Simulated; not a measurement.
At71+, 14 electrons, occupied as [Ne] 3s2 3p2. Method: Dirac Kohn-Sham, relativistic LDA (MacDonald-Vosko exchange, VWN5 correlation), spin-unpolarised, spherical densities, finite nucleus; open shells fill j = l - 1/2 first; Fermi nuclear charge, rms radius 5.5391 fm; computed with a radial shooting solver on a logarithmic mesh with Libxc functionals.

Unscreened Slater integrals over Kohn-Sham orbitals (cm^-1). Large and small components are both included. Empty in this configuration: 3p3/2.

\begin{tabular}{lr}
integral & value \\ \hline
F0(3p1/2,3p1/2) & 1379300 \\
F0(3p1/2,3s1/2) & 1324900 \\
G1(3p1/2,3s1/2) & 807600 \\
F0(3p1/2,2p3/2) & 1792500 \\
G2(3p1/2,2p3/2) & 199780 \\
F0(3p1/2,2p1/2) & 1859900 \\
G0(3p1/2,2p1/2) & 223100 \\
F0(3p1/2,3p3/2) & 1313300 \\
G2(3p1/2,3p3/2) & 617970 \\
F0(3s1/2,3s1/2) & 1282400 \\
F0(3s1/2,2p3/2) & 1669200 \\
G1(3s1/2,2p3/2) & 174350 \\
F0(3s1/2,2p1/2) & 1720200 \\
G1(3s1/2,2p1/2) & 179050 \\
F0(3s1/2,3p3/2) & 1268900 \\
G1(3s1/2,3p3/2) & 814420 \\
F0(2p3/2,2p3/2) & 3303200 \\
F2(2p3/2,2p3/2) & 1571800 \\
F0(2p3/2,2p1/2) & 3555900 \\
G2(2p3/2,2p1/2) & 1509300 \\
F0(2p3/2,3p3/2) & 1664200 \\
F2(2p3/2,3p3/2) & 446780 \\
G0(2p3/2,3p3/2) & 180720 \\
G2(2p3/2,3p3/2) & 198790 \\
F0(2p1/2,2p1/2) & 3900300 \\
F0(2p1/2,3p3/2) & 1718200 \\
G2(2p1/2,3p3/2) & 192560 \\
F0(3p3/2,3p3/2) & 1259000 \\
F2(3p3/2,3p3/2) & 622110 \\
\end{tabular}

The calculation behind this took 0.04 s of wall time on one thread (processor not recorded).
